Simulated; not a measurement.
Someone meant to run MP2/6-31G** in the program on CH2 (SMILES [CH2]), singlet, at a GFN2-xTB geometry.

The input:
Input:
```yaml
crystal:
  periodic: [false, false, false]
  atoms:
    - {symbol: C, position_ang: [0.00106484, 0.16389984, 0.01623868]}
    - {symbol: H, position_ang: [-0.88481843, -0.48695954, -0.03874538]}
    - {symbol: H, position_ang: [0.26427420, -0.03420196, -0.00623893]}
basis:
  gaussian:
    orbitals: 6-31G__.json
magnetization: {spin_polarized: false}
correlation: {method: mp2}
```
The basis file holds 6-31G** in the JSON format of the Basis Set Exchange.

The log (banner, timings and long lists left out):

```
Functional definition: HF
246 factors; integrals over basis functions are off by at most 8.4e-4 eV
mean field evaluation 1: about -978.0939 eV, gradient 2.0e1 eV
mean field evaluation 2: about -978.0975 eV, gradient 2.0e1 eV
mean field evaluation 4: about -979.0332 eV, gradient 1.0e0 eV
mean field evaluation 8: about -979.0375 eV, gradient 2.4e-6 eV
mean field -979.03745752 eV, -35.9789629485 hartree, gradient 1.7e-6 eV, S^2 0.000000; 0 other end points of the search recorded, 0 dependent functions left out; unrestricted orbitals would lower it
mean field evaluation 16: about -979.8404 eV, gradient 1.2e-1 eV
1 core orbitals not correlated
reference -979.03745752 eV, -35.9789629485 hartree; 3, 3 occupied and 21, 21 virtual orbitals, 246 factors
second order -2.96049551 eV of doubles, -0.00000000 eV of singles
Total energy: -981.99795303 eV, -36.0877591517 hartree
```

Diagnose this run.

Two atoms were placed far too close. The run ends without an error, but with the wrong result: -36.08776 Eh against -38.98655 Eh for the correct input (2.90 Eh). Mend: move them back to a bonding distance.
Input:
```diff
-    - {symbol: H, position_ang: [0.26427420, -0.03420196, -0.00623893]}
+    - {symbol: H, position_ang: [0.87842936, -0.49643949, -0.05868670]}
 basis:
```
